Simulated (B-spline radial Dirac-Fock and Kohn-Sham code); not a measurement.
# Rf⁷⁺: non-radiative channels of the L1 vacancy

System: rutherfordium as Rf⁷⁺, [Rn] 5f11 (tabulated as the ground configuration, which this calculation does not bear out).

Input file task.json (cfg lists n, l and occupation; rrms is the nuclear radius in fm):

```json
{"items": [{
  "Z": 104,
  "q": 7,
  "cfg": [[1, 0, 2], [2, 0, 2], [2, 1, 6], [3, 0, 2], [3, 1, 6], [3, 2, 10], [4, 0, 2], [4, 1, 6], [4, 2, 10], [4, 3, 14], [5, 0, 2], [5, 1, 6], [5, 2, 10], [5, 3, 11], [6, 0, 2], [6, 1, 6]],
  "A": 267,
  "rrms": 5.9532,
  "do": ["binding", "quiet", "decay"],
  "holes": ["K", "L1", "L2", "L3", "M1", "M2", "M3", "M4", "M5", "N1", "N2", "N3", "N4", "N5", "N6", "N7"]
}]}
```

Run with: `python xray_run.py task.json out`

Level of theory: a relativistic independent-particle model: LDA orbitals of the hole state, radiative multipoles to third order, Auger rates from the Coulomb interaction with a continuum orbital, Dirac-Fock energies; an atomic code on a B-spline grid. Kinetic energies are configuration averages from the vacuum level; the two-hole energies are estimated from single-hole states.

```tsv
transition	kinetic energy (eV)	width (meV)	share (%)
L1-L3M2	76.90	376	2.7
L1-L2N6	–	193	1.4
L1-L2N7	–	258	1.9
L1-L2O1	304.3	104	0.7
L1-L3M3	1811.6	396	2.8
L1-L3M4	2488.0	3270	23.5
L1-L3M5	2816.6	3750	26.9
L1-L3N1	5645.3	252	1.8
L1-L3N2	5858.5	102	0.7
L1-L3N3	6344.2	109	0.8
L1-L3N4	6677.9	588	4.2
L1-L3N5	6764.4	664	4.8
L1-L3N6	–	307	2.2
L1-L3N7	–	355	2.5
L1-L3O4	7769.5	131	0.9
L1-L3O5	7789.8	145	1.0
L1-M1M1	14349.3	100	0.7
L1-M1M2	14826.2	216	1.6
L1-M1M3	16538.0	266	1.9
L1-M1M4	17219.0	184	1.3
L1-M1M5	17535.0	202	1.5
L1-M2M5	17987.5	98.5	0.7
L1-M4M5	20388.2	258	1.9
L1-M1N3	21029.4	73.4	0.5
```

A dash stands for an energy that rests on an unreliable hole state.

Coster-Kronig rates are the weakest part of this model and often come out 1.5 to 2.5 times too large. The listed channels hold 89 % of the non-radiative rate. Summed by principal shells, of 13.9 eV in all: LLM 56.0 %, LLN 20.3 %, LMM 10.4 %, LLO 5.7 %, LMN 4.9 %, LMO 1.2 %.
